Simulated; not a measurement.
`C=CB(C)N`. The species carries charge 0 and has multiplicity 1.

```xyz
13

C     1.594   -1.314   -0.129
C     0.405   -1.106    0.436
B    -0.476    0.159    0.179
C    -0.022    1.321   -0.784
N    -1.707    0.238    0.840
H     2.188   -2.202    0.064
H     2.025   -0.593   -0.819
H     0.041   -1.878    1.117
H    -0.756    2.127   -0.866
H     0.170    0.944   -1.794
H     0.919    1.766   -0.443
H    -2.339    1.013    0.735
H    -2.043   -0.475    1.464
```

Task: What are the harmonic wavenumbers in cm⁻¹ at PBE0-D4/def2-TZVP (finite differences of forces, unscaled)? (Estimate.)

Result: the program gave: 91, 112, 212, 342, 363, 453, 543, 561, 699, 703, 859, 879, 905, 999, 1025, 1052, 1239, 1295, 1340, 1380, 1447, 1458, 1482, 1640, 1691, 3039, 3104, 3104, 3117, 3136, 3214, 3615, 3713.

Task: Is this a minimum?

Result: Yes, all 33 modes are real.

Task: Give the ideal-gas thermochemistry at 298.15 K and 1 bar (rigid rotor, harmonic oscillator; point group Cs, symmetry number 1).

Result: Zero-point energy 292.0 kJ/mol; H(298) − E = 312.2 kJ/mol; entropy 330.9 J/(mol·K), of which translation 161.6, rotation 108.3, vibration 60.9; G(298) − E = 213.5 kJ/mol. Modes under 100 cm⁻¹ are hindered rotations or soft bends, so the harmonic entropy is rough.

Task: And at 400, 500, 600, 800 and 1000 K?

Result: 
| T (K) | H − E (kJ/mol) | S (J/mol/K) | G − E (kJ/mol) |
| --- | --- | --- | --- |
| 400 | 324.5 | 366.1 | 178.0 |
| 500 | 338.9 | 398.3 | 139.8 |
| 600 | 355.4 | 428.3 | 98.4 |
| 800 | 393.1 | 482.4 | 7.2 |
| 1000 | 435.7 | 529.8 | -94.1 |

Wall times of runs on this molecule (13 atoms): PBE0-D4/def2-TZVP relaxation, 17 s; PBE0-D4/def2-TZVP vibrational analysis, 2.8 min. They ran on 4 threads of Arm Neoverse V1. The hosts were shared, so the times are rough. The program was a development build.
